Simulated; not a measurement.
All-electron atom: Fl in [Rn] 5f14 6d10 7s2 7d2 (a chosen configuration; the ground configuration is not known). Method: scalar-relativistic Kohn-Sham, LDA (Slater exchange, Perdew-Wang correlation), spin-polarised, spherical densities, finite nucleus; open shells are filled with parallel spins first (spin-orbit coupling, left out, can overturn this in heavy ions); Fermi nuclear charge, rms radius 6.1 fm (estimated from 0.836 A^(1/3) + 0.57 fm); computed with a radial shooting solver on a logarithmic mesh with Libxc functionals.

Normalised radial functions P(r) = r R(r), r in bohr:

r	7d up
0.0005249	0.0000
0.000626	0.0000
0.0007405	0.0000
0.000883	0.0000
0.001053	0.0000
0.001256	0.0000
0.001497	0.0000
0.001771	0.0000
0.002112	0.0000
0.002518	0.0001
0.003003	0.0001
0.003581	0.0002
0.004236	0.0002
0.005051	0.0004
0.006023	0.0006
0.007182	0.0009
0.008496	0.0013
0.01013	0.0020
0.01208	0.0030
0.0144	0.0045
0.01718	0.0066
0.02032	0.0094
0.02423	0.0132
0.02889	0.0182
0.03445	0.0240
0.04108	0.0304
0.0486	0.0361
0.05795	0.0402
0.0691	0.0402
0.0824	0.0338
0.09825	0.0195
0.1162	-0.0009
0.1386	-0.0257
0.1653	-0.0467
0.1971	-0.0547
0.235	-0.0425
0.278	-0.0118
0.3315	0.0312
0.3953	0.0677
0.4713	0.0788
0.562	0.0549
0.6648	0.0041
0.7928	-0.0608
0.9453	-0.1148
1.127	-0.1396
1.344	-0.1272
1.59	-0.0824
1.896	-0.0091
2.261	0.0803
2.696	0.1747
3.189	0.2601
3.803	0.3367
4.535	0.3924
5.407	0.4178
6.448	0.4044
7.628	0.3550
9.096	0.2750
10.85	0.1852
12.93	0.1064
15.42	0.0512
18.24	0.0213
21.75	0.0069
25.94	0.0018

7d up: eigenvalue -1.352 eV, 4 radial nodes at r = 0.115, 0.292, 0.672, 1.93 bohr, <r> = 6.63 bohr, 90 % of the charge inside 9.98 bohr.

Timing: the run behind this took 0.48 s of wall time on one thread of Arm Neoverse N1. The host was shared, so the time is rough.
